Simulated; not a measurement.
Two isomers of CH5ClOSi2: A = `O=C[SiH]([SiH3])Cl`, B = `Cl[SiH]1CO[SiH2]1`.

Computed with an electronic-structure code on PBE0-D4/def2-TZVP structures; ΔE is electronic, products minus reactants. CCSD(T)/CBS is the MP2 limit (def2-TZVPP, def2-QZVPP) plus CCSD(T) − MP2 in def2-TZVPP, frozen cores. DFT in def2-TZVPP. B3LYP here is the variant with VWN-RPA as its local correlation; programs differ in this. Each species was taken in one conformer, which may not be the lowest.

Which is lower in electronic energy at CCSD(T)/CBS, and by how much? (An estimate is asked.)

The program gave: B, by 93.2 kJ/mol.

Give E(B) − E(A) in kJ/mol with CCSD/def2-TZVPP, CCSD(T)/def2-TZVPP, MP2/def2-TZVPP, B2PLYP, B3LYP-D4, HF/def2-TZVPP, r2SCAN-D4. (Estimate.)

The program gave: CCSD/def2-TZVPP -88.8, CCSD(T)/def2-TZVPP -87.9, MP2/def2-TZVPP -100.1, B2PLYP -85.4, B3LYP-D4 -80.6, HF/def2-TZVPP -73.8, r2SCAN-D4 -92.0. None reverses the order clearly.

Largest T1 diagnostic: 0.014.

From PBE to PBE0 (25 % exact exchange), in def2-TZVPP and without D4, E(B) − E(A) moves by −12.8 kJ/mol. In def2-TZVPP, CCSD(T) changes the Hartree–Fock value by −14.1 kJ/mol (the triples alone add +0.9 kJ/mol) and MP2 changes it by −26.3 kJ/mol.

Wall times of runs on species here (10 atoms): PBE0-D4/def2-TZVPP single point (2 runs), 2.9 to 4.2 s each; CCSD(T)/def2-TZVPP single point (2 runs), 2 to 2.6 min each. They ran on 4 threads of Arm Neoverse V1 or Arm Neoverse V2. The hosts were shared with other jobs. The program was a development build.
